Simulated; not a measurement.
Consider the redistribution: `[CH3][Sc]([CH3])[OH]` + `[NH2][Ti]([OH])([OH])[F]` → `[CH3][Sc]([CH3])[F]` + `[NH2][Ti]([OH])([OH])[OH]`.

Computed with an electronic-structure code on PBE0-D4/def2-TZVP structures; ΔE is electronic, products minus reactants. CCSD(T)/CBS is the MP2 limit (def2-TZVPP, def2-QZVPP) plus CCSD(T) − MP2 in def2-TZVPP, frozen cores. Functionals use def2-TZVPP. B3LYP here is the variant with VWN-RPA as its local correlation; programs differ in this. For Sc, Ti outer-core shells are correlated without core-valence functions, which leaves a few kJ/mol of doubt a bond. Scalar relativity is left out up to krypton. One conformer a species, not always the lowest.

`[CH3][Sc]([CH3])[OH]`:

```xyz
11

C     0.674   -0.064    1.852
Sc   -0.354    0.387   -0.034
C     0.181   -0.816   -1.791
O    -1.647    1.720   -0.131
H     1.247    0.788    2.240
H    -0.018   -0.351    2.655
H     1.382   -0.895    1.729
H     0.205   -0.253   -2.732
H    -0.531   -1.639   -1.946
H     1.168   -1.283   -1.664
H    -2.307    2.405   -0.177
```

`[NH2][Ti]([OH])([OH])[F]`:

Z-matrix (Å, degrees):
```
Ti
O 1 1.790
O 1 1.789 2 114.6
N 1 1.873 2 107.2 3 -119.8
F 1 1.777 2 109.0 3 120.2
H 2 0.957 1 135.8 3 4.2
H 3 0.957 1 134.1 2 110.9
H 4 1.010 1 124.6 2 156.4
H 4 1.010 1 124.5 2 -22.8
```

`[CH3][Sc]([CH3])[F]`:

```xyz
10

C    -1.168   -0.840    1.228
Sc    0.718   -0.384    0.226
C     0.697    1.116   -1.359
F     2.264   -1.300    0.648
H    -1.461   -1.891    1.110
H    -1.989   -0.229    0.831
H    -1.126   -0.658    2.311
H     1.492    1.866   -1.259
H    -0.259    1.657   -1.386
H     0.832    0.664   -2.352
```

`[NH2][Ti]([OH])([OH])[OH]`:

Cartesian coordinates in Å:
```
N 1.105 0.321 1.096
Ti -0.256 -0.046 -0.150
O 0.188 0.793 -1.680
O -1.823 0.509 0.554
O -0.368 -1.825 -0.458
H 0.961 0.422 2.090
H 2.047 0.587 0.845
H 0.265 0.448 -2.571
H -2.321 1.313 0.404
H 0.202 -2.522 -0.131
```

**Question.** Is it downhill or uphill in electronic energy at CCSD(T)/CBS, and by how much? (Estimate.)

**Answer.** The calculation gave: Nearly level: ΔE = -2.8 kJ/mol.

**Question.** What do these levels give: revPBE-D4, PBE-QIDH, BLYP, B3LYP, r2SCANh, CCSD(T)/def2-TZVPP? (Best estimate.)

**Answer.** Computed: revPBE-D4 -10.0, PBE-QIDH -4.0, BLYP -5.5, B3LYP -4.1, r2SCANh -5.3, CCSD(T)/def2-TZVPP -3.3 kJ/mol.

Largest T1 diagnostic among the species: 0.024, so the coupled-cluster value is less sure than usual.

Leaving LDA and LC-ωPBE aside and taking each functional with its dispersion term where it has one, the values, not all of them listed here, spread over 7.2 kJ/mol, from revPBE-D4 to BHLYP-D4. From BLYP to BHLYP (50 % exact exchange), in def2-TZVPP and without D4, ΔE moves by +3.6 kJ/mol. In def2-TZVPP, CCSD(T) changes the Hartree–Fock value by −4.5 kJ/mol (the triples alone add −1.2 kJ/mol) and MP2 changes it by −4.2 kJ/mol.

Wall times of runs on species here (9 to 11 atoms): revPBE-D4/def2-TZVPP single point (4 runs), 1.7 to 2 s each; LC-wPBE/def2-TZVPP single point (4 runs), 2.2 to 2.8 s each; PBE0-D4/def2-TZVPP single point (4 runs), 2.2 to 2.9 s each; MP2/def2-QZVPP single point (4 runs), 12 to 18 s each; PBE0-D4/def2-TZVP relaxation (4 runs), 22 to 24 s each; CCSD(T)/def2-TZVPP single point (4 runs), 1.8 to 4.7 min each. They ran on 4 threads of Arm Neoverse V2. The hosts were shared, and the program was a development build.
